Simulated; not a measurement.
Q: These are the eigenvalues of the occupied orbitals of an atom or ion with whole-number occupations (eV). Calculated with a radial shooting solver on a logarithmic mesh with Libxc functionals: non-relativistic Kohn-Sham, LB94 model potential, spin-polarised, spherical densities, point nucleus.

1s: -124619.7
2s: -25930.50
2p: -25338.24
3s: -9986.967
3p: -9703.887
3d: -9189.081

Which element is it, and in what charge state? The configuration may be excited. Open shells, if any, are filled with parallel spins first.

A: Z = 100, fermium, charge +72: Fm72+ in [Ar] 3d10. The list shows which subshells hold electrons but not how many an open one holds; the 1s level, -4579.7 hartree, gives Z - s = 95.7 by -(Z - s)^2/2, which with screening narrows Z to a few neighbours, and the depths of the outer levels then fix element, charge and occupations together.

Timing: the run behind this took 0.12 s of wall time on one thread (processor not recorded).
